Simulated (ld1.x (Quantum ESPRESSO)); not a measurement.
**What one change does to a pseudopotential (Po, TM)**

Po, norm-conserving Troullier–Martins (Kleinman–Bylander form), made with ld1.x (Quantum ESPRESSO) 7.5 (PBE, fully relativistic). Core [Xe] 4f14 5d10, reference 6s2 6p4. Waves: 6s (bound): rc 1.75 bohr; 6p (bound): rc 2.40 bohr; 6d channel at -0.15 Ry: rc 1.90 bohr. Local part: the d channel. Core correction: none.

Open shells are filled in proportion to 2j + 1 (rel_dist='average').

All-electron outer shells of the reference configuration (PBE, scalar-relativistic, ld1.x):

| shell | level (eV) | outermost node (bohr) | outermost maximum (bohr) |
| --- | --- | --- | --- |
| 5p | -106.19 | 0.47 | 0.83 |
| 5d | -33.23 | 0.50 | 0.99 |
| 6s | -16.91 | 0.96 | 1.79 |
| 6p | -5.62 | 1.11 | 2.30 |

Change: core correction a·sin(br)/r model core inside 2.06 bohr.

Cutoffs: the cutoffs (Ry, on a coarse ladder) from which the occupation-weighted sum of valence levels, in a spherical-Bessel basis at the reference potential, stays within 10 and 1 mRy of its value at 400 Ry; they do not see the model core or the augmentation charge, which bear on the density cutoff. Errors are all-electron minus pseudo energies relative to the spin-unpolarised reference configuration.

Task: What does the change do?

Result: The potential gets neither clearly harder nor softer (30 Ry and 50 Ry → 30 Ry and 50 Ry); both files keep a bound ghost (p, s); of the 7 tests that both files solve, the error grows in 6 and shrinks in 0 by more than 15 % and 0.3 meV (median size 5.3 → 65.0 meV). A model core, the more so a compact one, raises the density cutoff, which this test does not measure.

| quantity | base | changed |
| --- | --- | --- |
| cutoff, loose | 30 Ry | 30 Ry |
| cutoff, tight | 50 Ry | 50 Ry |
| bound ghosts | s, p1/2, p3/2 | s, p1/2, p3/2 |
| error for 6s2 6p3, meV [ΔE 9.39 eV] | -4.0 | -9.9 |
| error for 6s2 6p2, meV [ΔE 26.58 eV] | -22 | -65 |
| error for 6s2 6p1, meV [ΔE 52.33 eV] | -46 | -215 |
| error for 6s2 6p0, meV [ΔE 87.21 eV] | +4.4 | -514 |
| error for 6s2 6p4.3, meV [ΔE -1.44 eV] | 0.0 | -0.3 |
| error for 6s1 6p5, meV [ΔE 11.17 eV] | +5.3 | -20 |
| error for 6s0 6p6, meV [ΔE 22.64 eV] | +30 | -78 |
| s: phases at 2.59 bohr within 0.05 rad from the reference energy up to (Ry; the scan ends near 5) | 2.8 | 2.8 |
| p1/2: phases at 2.59 bohr within 0.05 rad from the reference energy up to (Ry; the scan ends near 5) | 3.5 | 3.5 |
| p3/2: phases at 2.59 bohr within 0.05 rad from the reference energy up to (Ry; the scan ends near 5) | 5.0 | 5.0 |
| d3/2: phases at 2.59 bohr within 0.05 rad from the reference energy up to (Ry; the scan ends near 5) | 0.1 | 0.1 |
| d5/2: phases at 2.59 bohr within 0.05 rad from the reference energy up to (Ry; the scan ends near 5) | 0.4 | 0.4 |

 A true bound ghost makes a file unfit for plane-wave use even where its test errors are small: the radial tests pick states by their node count and pass the ghost by.

The phases are scanned on a grid, which can step over a narrow ghost, so a range of agreement may be shorter than given.

Cost: of two timed runs behind this, the shorter took 2 s of wall time and the longer 3 s, on one thread (processor not recorded).
